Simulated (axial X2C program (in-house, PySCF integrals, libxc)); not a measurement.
**Excited states of LvH⁺ by EOM-EE-CCSD**

Computed with an axial X2C code built on PySCF integrals: two-component X2C with atomic mean-field Coulomb and Gaunt terms, Gaussian nuclei, basis Lv dyall-acv3z, H dyall-av3z with contracted cores.

R = 1.981 Å (near the PBE0 minimum at charge 1 of the determinant lowest at the starting distance; the state shown can have its own minimum elsewhere).

Vertical excitation energies from the closed-shell determinant state of LvH⁺:

```json
{"Ω": "1", "excitation (eV)": "2.294", "cm⁻¹": "18501", "hole of the leading pair": "42% H sσ, 29% Lv pπ, 19% Lv pσ", "particle of the leading pair": "88% Lv pπ, 8% H pπ", "weight of the pair (for Ω = 0 its time-reversed partner can hold as much again)": "0.92", "singles weight": "0.92"}
{"Ω": "2", "excitation (eV)": "2.431", "cm⁻¹": "19609", "hole of the leading pair": "44% H sσ, 24% Lv pπ, 22% Lv pσ", "particle of the leading pair": "87% Lv pπ, 9% H pπ", "weight of the pair (for Ω = 0 its time-reversed partner can hold as much again)": "0.91", "singles weight": "0.91"}
{"Ω": "0⁻", "excitation (eV)": "3.977", "cm⁻¹": "32075", "hole of the leading pair": "46% H sσ, 24% Lv pσ, 20% Lv pπ", "particle of the leading pair": "30% Lv pσ, 22% H sσ, 12% Lv pπ", "weight of the pair (for Ω = 0 its time-reversed partner can hold as much again)": "0.49", "singles weight": "0.97"}
{"Ω": "1", "excitation (eV)": "4.001", "cm⁻¹": "32273", "hole of the leading pair": "46% H sσ, 25% Lv pσ, 19% Lv pπ", "particle of the leading pair": "31% Lv pσ, 22% H sσ, 12% Lv pπ", "weight of the pair (for Ω = 0 its time-reversed partner can hold as much again)": "0.97", "singles weight": "0.97"}
{"Ω": "0⁺", "excitation (eV)": "6.431", "cm⁻¹": "51868", "hole of the leading pair": "42% H sσ, 30% Lv pπ, 19% Lv pσ", "particle of the leading pair": "36% Lv sσ, 21% H sσ, 20% Lv pσ", "weight of the pair (for Ω = 0 its time-reversed partner can hold as much again)": "0.45", "singles weight": "0.91"}
{"Ω": "0⁻", "excitation (eV)": "7.578", "cm⁻¹": "61121", "hole of the leading pair": "44% H sσ, 24% Lv pπ, 22% Lv pσ", "particle of the leading pair": "56% Lv sσ, 22% H sσ, 14% Lv dσ", "weight of the pair (for Ω = 0 its time-reversed partner can hold as much again)": "0.46", "singles weight": "0.92"}
{"Ω": "1", "excitation (eV)": "7.617", "cm⁻¹": "61437", "hole of the leading pair": "45% H sσ, 23% Lv pπ, 22% Lv pσ", "particle of the leading pair": "56% Lv sσ, 22% H sσ, 13% Lv dσ", "weight of the pair (for Ω = 0 its time-reversed partner can hold as much again)": "0.91", "singles weight": "0.92"}
{"Ω": "1", "excitation (eV)": "7.987", "cm⁻¹": "64423", "hole of the leading pair": "56% Lv pπ, 31% Lv pσ, 7% H sσ", "particle of the leading pair": "89% Lv pπ, 7% H pπ", "weight of the pair (for Ω = 0 its time-reversed partner can hold as much again)": "0.91", "singles weight": "0.92"}
```

This point took 53 s on 1 thread of Arm Neoverse V2 (shared host).

Reference electrons by ω block (each with its −ω partner): 1/2: 31, 3/2: 17, 5/2: 8, 7/2: 2. 16 electrons of LvH⁺ correlated (inner shells frozen), 88 natural virtual spinors (a truncated set); levels can be off by some tenths of an eV. Roots sought by Ω: (0: 5, 1: 4, 2: 3, 3: 1); rows need 60 % singles weight and stop where some Ω has no more roots. Missing are any skipped roots, higher Ω and states of a further excitation; these come out far too high here and may in truth be low or lowest. T1 of the reference 0.013 (Lee–Taylor). Number of frozen shells: Lv 6 s, 5 p, 3 d, 2 f; H none.
